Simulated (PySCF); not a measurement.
PySCF was given this input:
```python
from pyscf import gto, scf, dft, solvent

mol = gto.Mole()
mol.atom = '''
    O     1.39719664   -0.49191128    0.00502636
    B     0.21035898   -0.07406112    0.00075676
    O    -0.98571404   -0.94172050   -0.01182380
    O    -0.17838640    1.35156556    0.00763599
    H    -1.78424660   -0.41233325    0.00450589
    H    -1.13231782    1.43916864   -0.01499811
'''
mol.basis = 'cc-pvdz'
mol.charge = -1
mol.verbose = 4
mol.build()

mf = dft.RKS(mol)
mf.xc = 'b3lyp'
mf = mf.PCM()
mf.with_solvent.method = 'IEF-PCM'
mf.with_solvent.eps = 4.7113
mf.kernel()
```

Problem. Give the HOMO energy at the level PySCF with B3LYP/cc-pVDZ, IEF-PCM(chloroform).

Solution. -4.25 eV

Problem. What is the computed number of basis functions (B3LYP/cc-pVDZ, IEF-PCM(chloroform))?

Solution. 66

Problem. Predict the HOMO-LUMO gap from B3LYP/cc-pVDZ, IEF-PCM(chloroform).

Solution. 6.78 eV

Problem. What total energy does B3LYP/cc-pVDZ, IEF-PCM(chloroform) give?

Solution. -251.975765 Ha

Problem. Predict the nuclear repulsion energy from B3LYP/cc-pVDZ, IEF-PCM(chloroform).

Solution. 105.2635 Eh

Problem. Give the Mulliken (on the basis functions themselves) charges in atom order at the level B3LYP/cc-pVDZ, IEF-PCM(chloroform).

Solution. O1 -0.42, B2 -0.16, O3 -0.31, O4 -0.31, H5 0.10, H6 0.10
